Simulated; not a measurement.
A geometry relaxed with B3LYP-D3(BJ)/def2-TZVP run with an electronic-structure code, charge 0, multiplicity 1:

```xyz
4

Si     2.0622     0.0221     0.0095
Si    -0.1362    -0.0468    -0.0007
H     -0.9249    -1.3033    -0.0052
H     -1.0024     1.1576    -0.0037
```

### Question
Write the SMILES and the bond lengths and angles.

### Answer
`[Si]=[SiH2]`
Bond lengths (Å): Si1–Si2 2.200, Si2–H3 1.484, Si2–H4 1.484. Angles (°): Si1–Si2–H3 123.9, Si1–Si2–H4 123.9, H3–Si2–H4 112.2.
